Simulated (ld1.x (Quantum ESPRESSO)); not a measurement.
# phosphorus: ultrasoft pseudisation with PBEsol, scalar-relativistic reference atom.

* Element: P
* Generator: ld1.x (Quantum ESPRESSO) 7.5
* Type: ultrasoft
* Functional: PBEsol
* Relativity: scalar-relativistic
* Frozen core: [Ne]
* Valence charge: 5
* Reference configuration: 3s2 3p3
* Partial waves: 3s (bound): rcut 1.40, rcutus 1.65 bohr; 3s channel at -0.5 Ry: rcut 1.40, rcutus 1.65 bohr; 3p (bound): rcut 1.85, rcutus 2.30 bohr; 3p channel at 0.1 Ry: rcut 1.85, rcutus 2.30 bohr; 3d channel at 0.15 Ry: rcut 1.75, rcutus 2.15 bohr
* Local potential: all-electron potential smoothed inside 1.35 bohr (lloc = -1)
* Core correction: none
* Augmentation charge: PSQ, inside the norm-conserving radii

All-electron outer shells of the reference configuration (PBEsol, scalar-relativistic, ld1.x):

```json
{"shell": "2s", "level (eV)": "-173.57", "outermost node (bohr)": "0.14", "outermost maximum (bohr)": "0.42"}
{"shell": "2p", "level (eV)": "-124.33", "outermost node (bohr)": "–", "outermost maximum (bohr)": "0.36"}
{"shell": "3s", "level (eV)": "-13.92", "outermost node (bohr)": "0.66", "outermost maximum (bohr)": "1.58"}
{"shell": "3p", "level (eV)": "-5.48", "outermost node (bohr)": "0.64", "outermost maximum (bohr)": "1.83"}
```

What the tests gave:

```
Cutoffs needed                            : 12 Ry and 18 Ry (the cutoffs (Ry, on a coarse ladder) from which the occupation-weighted sum of valence levels, in a spherical-Bessel basis at the reference potential, stays within 10 and 1 mRy of its value at 400 Ry)
Ghost test                                : no extra level below or beside the all-electron valence levels (s, p, d, f tested) (spherical-Bessel basis up to 400 Ry, 20 bohr box)
Largest excitation error                  : +198 meV (all-electron minus pseudo) for 3s1 3p0, out of 7 test configurations
Lowest eigenvalue of the overlap operator : 0.43 (s channel)
Density cutoff estimated by the generator : 143 Ry
```

Generation and tests took about 5.2 s on one core of a shared server CPU.
